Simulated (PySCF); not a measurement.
Job file and geometry (Å, from GFN2-xTB) of an NMR shielding run on SMILES C=CCNB(N)C#N, C4H8BN3, GIAO PBE0/pcSseg-1 NMR shielding, non-relativistic, gas phase (PySCF); density fitting, a coarse starting grid and PySCF grid level 2 are the driver's defaults:

```
$ OMP_NUM_THREADS=1 python probes_run.py task.json out

{"job": {"kind": "nmr", "xc": "PBE0", "basis": "pcSseg-1"}, "charge": 0, "multiplicity": 1}
C      2.325096     0.380305     0.472578
C      1.911483    -0.520911    -0.397513
C      0.485749    -0.706663    -0.841367
N     -0.414555     0.317649    -0.374540
B     -1.428679     0.182729     0.581269
N     -2.202402     1.274082     1.005335
C     -1.721636    -1.204582     1.176601
N     -1.945541    -2.238817     1.621174
H      1.641189     1.063742     0.948296
H      3.359940     0.465236     0.755466
H      2.609732    -1.209053    -0.855115
H      0.467578    -0.748884    -1.940915
H      0.130284    -1.674826    -0.472330
H     -0.197948     1.227743    -0.752858
H     -2.079098     2.208816     0.658897
H     -2.948794     1.192379     1.671095
```

Problem. What does the program print?

Solution. 
```
coarse grid: 13576 points
cycle   1  E = -345.8426438831  dE =  1.013e+00  |g| = 5.337e-01  |ddm| = 3.542e+00
cycle   2  E = -345.7893815122  dE =  5.326e-02  |g| = 7.529e-01  |ddm| = 8.827e-01
cycle   3  E = -345.9024473634  dE = -1.131e-01  |g| = 2.148e-01  |ddm| = 5.046e-01
cycle   4  E = -345.9119675306  dE = -9.520e-03  |g| = 5.717e-02  |ddm| = 1.478e-01
cycle   5  E = -345.9126196990  dE = -6.522e-04  |g| = 1.681e-02  |ddm| = 4.343e-02
cycle   6  E = -345.9126836622  dE = -6.396e-05  |g| = 3.956e-03  |ddm| = 1.479e-02
cycle   7  E = -345.9126869893  dE = -3.327e-06  |g| = 1.515e-03  |ddm| = 3.854e-03
final grid: 131992 points
cycle   8  E = -345.9525382189  dE = -3.484e-05  |g| = 9.171e-03  |ddm| = 2.728e-02
cycle   9  E = -345.9525278661  dE =  1.035e-05  |g| = 1.155e-02  |ddm| = 1.449e-02
cycle  10  E = -345.9525568933  dE = -2.903e-05  |g| = 1.899e-03  |ddm| = 8.112e-03
cycle  11  E = -345.9525576736  dE = -7.802e-07  |g| = 6.008e-04  |ddm| = 1.387e-03
cycle  12  E = -345.9525577433  dE = -6.976e-08  |g| = 1.942e-04  |ddm| = 4.240e-04
cycle  13  E = -345.9525577509  dE = -7.561e-09  |g| = 6.560e-05  |ddm| = 1.555e-04
cycle  14  E = -345.9525577519  dE = -1.008e-09  |g| = 1.630e-05  |ddm| = 5.859e-05
cycle  15  E = -345.9525577520  dE = -6.116e-11  |g| = 4.105e-06  |ddm| = 1.556e-05
converged SCF energy = -345.9525577520

GIAO shielding tensors (ppm)
atom      isotropic    diamagn.    paramagn.     s11        s22        s33       span
  0 C       68.601     255.908    -187.307    -46.581     73.812    178.573    225.154
  1 C       38.523     257.897    -219.374    -82.025     45.617    151.977    234.002
  2 C      135.612     244.467    -108.855    120.132    129.990    156.714     36.583
  3 N      175.108     324.807    -149.700    102.710    202.261    220.352    117.642
  4 B       84.133     194.810    -110.677     45.603     98.649    108.146     62.543
  5 N      196.397     315.902    -119.505    135.738    211.268    242.184    106.447
  6 C       59.776     262.267    -202.491    -58.729    -52.197    290.254    348.982
  7 N      -80.234     339.181    -419.414   -262.998   -256.802    279.099    542.097
  8 H       26.141      33.665      -7.524     23.193     24.711     30.518      7.325
  9 H       26.187      28.640      -2.453     23.901     25.350     29.309      5.408
 10 H       25.388      30.276      -4.887     24.162     24.640     27.363      3.201
 11 H       27.890      29.803      -1.914     22.289     27.183     34.198     11.909
 12 H       27.316      31.795      -4.479     22.899     28.316     30.734      7.835
 13 H       29.300      35.672      -6.372     22.910     29.614     35.377     12.467
 14 H       29.240      31.078      -1.838     23.330     26.963     37.427     14.097
 15 H       28.868      28.297       0.570     23.017     26.073     37.513     14.497
```

Size and cost of the density-fitted run: 176 basis functions, 23 s wall time on 1 thread of an Arm Neoverse V2, shared host; peak memory 0.86 GiB.
